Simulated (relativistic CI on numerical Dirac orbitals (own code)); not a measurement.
Method of calculation: Dirac-Coulomb-Breit CI, orbitals from a KLI potential per configuration, QED by a radiative potential, unscaled Slater integrals (own radial code, finite nucleus).

The strongest absorption lines from the ground level of an ion, among the configurations computed and to levels below about 452 eV (vacuum wavelength in nm, gf): 3.6951 (0.55), 3.7561 (2.2), 5.2927 (4.4), 5.2938 (3), 5.2957 (7.1), 6.6579 (1.2), 8.1596 (5.5), 8.3163 (2.7).

Problem. Which ion is it?
A. Cf³¹⁺
B. Cf²⁹⁺
C. Md³⁴⁺
D. Rf³⁷⁺

Solution. A. Cf³¹⁺ has 67 electrons and the ground level 4f14 5s2 5p5 2P°_3/2; the strongest line goes to 4f14 5s2 5p4 5d 2D_5/2. The pattern of lines fixes the number of electrons, and along that sequence the line energies rise steadily with the charge (about as its square where n changes within one kind of shell, about linearly where n is kept but much faster in heavy ions where fine structure, which grows about as Z⁴, sets the gap, and irregularly where shells cross), which fixes Z. Configurations outside the model, such as inner-shell arrays, can give stronger lines. At this charge energies of transitions that change n are usually good to better than 1 %, and those within a shell (Δn = 0) to a few per cent.

LS names give the leading component of a level, which can be under half, so a name can repeat, a term be missing and a line seem to break the LS rules.

Time and hardware: the run behind this took 0.88 s on one thread of Intel Xeon 6975P-C (Granite Rapids). The host was shared with other jobs, which can slow a run.
